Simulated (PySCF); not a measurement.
Finite-field polarisability of Te⁻ (tellurium, charge -1)

[Kr] 4d10 5s2 5p5, 2P determinant. Computed with PySCF 2.14 in aug-cc-pVTZ-PP with one added diffuse shell each of d, f type with ECP28MDF (6s5p5d3f, 67 functions), with a scalar-relativistic core potential. Frozen: 4s2 4p6 4d10. Energy changes in a uniform field (μhartree):

| axis | F (au) | HF | MP2 | CCSD | CCSD(T) |
| --- | --- | --- | --- | --- | --- |
| x | 0.0017 | -103.419 | -113.404 | -112.116 | -115.337 |
| x | 0.0034 | -414.062 | -454.174 | -449.025 | -461.992 |
| y | 0.0015 | -104.334 | -115.083 | -113.241 | -117.150 |
| y | 0.003 | -417.913 | -461.089 | -453.724 | -469.456 |

By symmetry the remaining axis equals y.

(1) Derive α along x at CCSD(T) from the two fields.

(2) And the mean polarisability at each level?

The polarisability of an anion needs two sets of diffuse s and p functions; this basis lacks them, so these values show the method and not the converged property.

Answers

(1) With ΔE = −αF²/2 − γF⁴/24, α = −(16 ΔE(F) − ΔE(2F))/(6F²) = 79.78 bohr³.

(2) The components xx, yy, zz at CCSD(T) are 79.78, 104.1, 104.1, the third axis being equal by symmetry to one of the two computed. Means: HF 85.65, MP2 94.31, CCSD 92.92, CCSD(T) 95.97 bohr³.
